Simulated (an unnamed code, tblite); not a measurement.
Forces on Cu(NH3)(vinyl) (C2H6CuN) at its PBE0-D4/def2-SVP geometry. Total charge 0; singlet.

The xTB rows come from tblite. Another isomer (singlet) lies 0.09 eV lower at PBE0-D4/def2-TZVP; other spin states weren't run for this one.

GFN1-xTB (tblite), largest force 1.02 eV/Å:

```xyz
10
positions Å, forces eV/Å
C     0.130    1.505    0.130   -0.259    0.982   -0.012
C    -0.997    2.179   -0.151    0.065    0.157    0.028
Cu    0.355   -0.364    0.079    0.098   -0.652   -0.012
N     0.596   -2.321    0.027    0.125   -0.973   -0.024
H     1.555   -2.595    0.247   -0.498    0.092   -0.117
H     0.381   -2.708   -0.893    0.119    0.154    0.488
H    -0.009   -2.799    0.698    0.327    0.202   -0.359
H     0.982    2.146    0.415   -0.277    0.124   -0.073
H    -1.929    1.679   -0.450    0.331    0.267    0.111
H    -1.063    3.277   -0.102   -0.032   -0.352   -0.031
```

GFN2-xTB (tblite), largest force 0.87 eV/Å:

```
C -0.612 0.594 -0.137
C 0.320 0.122 0.099
Cu 0.199 -0.842 0.005
N 0.045 -0.463 -0.016
H 0.020 0.230 0.018
H -0.044 0.227 -0.043
H -0.064 0.222 0.041
H -0.289 0.096 -0.078
H 0.457 0.260 0.147
H -0.032 -0.447 -0.036
```

PBE-D4/def2-TZVP (unnamed code), largest force 0.29 eV/Å:

```
C 0.153 -0.096 0.039
C -0.276 0.069 -0.075
Cu 0.023 0.142 0.015
N -0.017 0.051 -0.001
H 0.173 0.011 0.043
H -0.046 -0.012 -0.168
H -0.118 -0.028 0.125
H -0.003 -0.106 -0.008
H 0.080 0.046 0.026
H 0.033 -0.077 0.005
```

Wall time with 10 atoms in the input: PBE-D4/def2-TZVP single point in the unnamed code, 3.3 s on 2 threads, on Arm Neoverse V1. The hosts were shared with other jobs. The unnamed code was a development build.
